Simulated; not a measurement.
Reactions of C$_{2}$H$_{6}$ClSc (`[CH3][Sc]([CH3])[Cl]`).

Program: an electronic-structure code. Geometries: PBE0-D4/def2-TZVP. ΔE: electronic, gas phase. CCSD(T)/CBS is the MP2 limit (def2-TZVPP, def2-QZVPP) plus CCSD(T) − MP2 in def2-TZVPP, frozen cores. This one scheme is used for every species. For Ga, Ge, Sc outer-core shells are correlated without core-valence functions, which leaves a few kJ/mol of doubt a bond. Scalar relativity is left out up to krypton. One conformer a species, not always the lowest.

Task: Order these by ΔE at CCSD(T)/CBS, lowest first. (Estimate.)
A. `[CH3][Sc]([CH3])[Cl]` + CH₄ → `[CH3][Sc]([CH3])[CH3]` + HCl
B. `[CH3][Sc]([CH3])[Cl]` + `BC[SiH2]CF` → `[CH3][Sc]([F])[Cl]` + `BC[SiH2]CC`
C. `[CH3][Sc]([CH3])[Cl]` + `O[SiH3]` → `[CH3][Sc]([Cl])[O][SiH3]` + CH₄
D. `[CH3][Sc]([CH3])[Cl]` + `C[CH](C)[Ga]([Cl])[O][SiH3]` → `[CH3][Sc]([Cl])[O][SiH3]` + `C[CH](C)[Ga]([CH3])[Cl]`
E. `[CH3][Sc]([CH3])[Cl]` + H–F → `[CH3][Sc]([CH3])[F]` + HCl
F. `[CH3][Sc]([CH3])[Cl]` + `N#[C][GeH]([F])[F]` → `[CH3][Sc]([CH3])[F]` + `N#[C][GeH]([F])[Cl]`
G. `[CH3][Sc]([CH3])[Cl]` + `COC#CO[SiH3]` → `[CH3][Sc]([Cl])[O][SiH3]` + `CC#COC`
H. `[CH3][Sc]([CH3])[Cl]` + H–F → `[CH3][Sc]([F])[Cl]` + CH₄

Result: G (-317.7 kJ/mol), B (-308.7 kJ/mol), H (-246.8 kJ/mol), C (-232.2 kJ/mol), D (-138.5 kJ/mol), F (-13.2 kJ/mol), E (-1.0 kJ/mol), A (+253.5 kJ/mol).

Largest T1 diagnostic: 0.014, for `[CH3][Sc]([F])[Cl]`.

Wall times of runs on species here: CCSD(T)/def2-TZVPP single point (17 runs), 0.25 s to 21 min each. They ran on 2 to 4 threads of various AMD EPYC, Arm Neoverse and Intel Xeon processors (where recorded), plus one NVIDIA H100 GPU for 4 of the runs. Some shared hosts and GPUs; development build.
